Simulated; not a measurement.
Q: The francium ion Fr+, configuration [Rn]. Method: scalar-relativistic Kohn-Sham, LDA (Slater exchange, Perdew-Wang correlation), spin-unpolarised, spherical densities, finite nucleus; Fermi nuclear charge, rms radius 5.6951 fm; computed with a radial shooting solver on a logarithmic mesh with Libxc functionals. Some entries of the table are withheld. Estimate them.

orbital  occ.  eigenvalue (eV)  <1/r> (bohr^-1)
1s          2              (1)            111.2
2s          2              (2)            26.19
2p          6        -15677.71            22.50
3s          2              (3)            9.689
3p          6        -3770.554            8.635
3d         10              (4)            8.063
4s          2        -1109.837            4.207
4p          6        -846.5617            3.746
4d         10        -560.5803            3.380
4f         14        -249.9107            3.019
5s          2        -227.0517            1.845
5p          6              (5)            1.591
5d         10         -63.0855            1.272
6s          2         -34.0071           0.7406
6p          6         -17.6105           0.5722

A: 
(1) 1s eigenvalue (eV): -101237.4
(2) 2s eigenvalue (eV): -18528.24
(3) 3s eigenvalue (eV): -4574.311
(4) 3d eigenvalue (eV): -3009.437
(5) 5p eigenvalue (eV): -148.9601

The run behind this took 0.16 s of wall time on one thread (processor not recorded).
